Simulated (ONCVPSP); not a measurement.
**astatine (At): one change to an ONCV potential, before and after**

ONCVPSP 4.0.1 input, shortened (lines: element, Z, core and valence counts, functional; n l f; lmax; l rc ep ncon nbas qcut; lloc lpopt rc5 dvloc0; l nproj debl; icmod fcfact rcfact), PBEsol, scalar-relativistic:

```
  At 85.00   10    5  -116133      upf
    1    0    2.00
    2    0    2.00
    2    1    6.00
    3    0    2.00
    3    1    6.00
    3    2   10.00
    4    0    2.00
    4    1    6.00
    4    2   10.00
    4    3   14.00
    5    0    2.00
    5    1    6.00
    5    2   10.00
    6    0    2.00
    6    1    3.00
    2
    0    1.40    0.00    5   10   10.40
    1    1.55    0.00    4    8    9.60
    2    1.40    0.00    4    9    8.90
    4    5    0.95    6.00
    0    2    1.90
    1    2    1.60
    2    3    2.70
    3    3.75    1.60
```

Change: local potential polynomial inside 0.95 bohr (lpopt 5, dvloc0 -2.5 Ha).

Cutoffs: the cutoffs (Ha) at which the residual kinetic energy of the hardest occupied pseudo-wave falls to 1 and 0.1 mHa per electron; they do not see the model core or the augmentation charge, which bear on the density cutoff. Errors are all-electron minus pseudo energies relative to the spin-unpolarised reference configuration.

What does the change do?

The potential gets neither clearly harder nor softer (40 Ha and 47 Ha → 40 Ha and 47 Ha); the lowest positive-energy flag moves from s at 211.6 eV to s at 45.3 eV; the errors of the 4 common tests hardly move; the range in which the s phases agree narrows (upper end at the end of the scan → 1.6); neither file shows a bound ghost.

```tsv
quantity	base	changed
cutoff, loose	40 Ha	40 Ha
cutoff, tight	47 Ha	47 Ha
bound ghosts	none	none
GHOST(+) flags under 300 eV	s at 211.6 eV	s at 45.3 eV
error for 5s2 5p6 5d10 6s2 6p5, meV [ΔE -29.28 eV]	+13	+13
error for 5s2 5p6 5d10 6s2 6p4, meV [ΔE -18.76 eV]	+8.8	+8.8
error for 5s2 5p6 5d10 6s2 6p2, meV [ΔE 27.70 eV]	-15	-14
error for 5s2 5p6 5d9 6s2 6p6, meV [ΔE 5.43 eV]	-23	-23
s: phases at 1.42 bohr within 0.05 rad from the reference energy up to (Ha; the scan ends near 5)	to the end of the scan	1.6
p: phases at 1.57 bohr within 0.05 rad from the reference energy up to (Ha; the scan ends near 5)	to the end of the scan	to the end of the scan
d: phases at 1.42 bohr within 0.05 rad from the reference energy up to (Ha; the scan ends near 5)	to the end of the scan	to the end of the scan
rms error of d²Exc/dni dnj with the model core, mHa	1.83	1.83
```

Time and hardware: two timed runs behind this needed 6.3 s of wall time each, on one thread (processor not recorded).
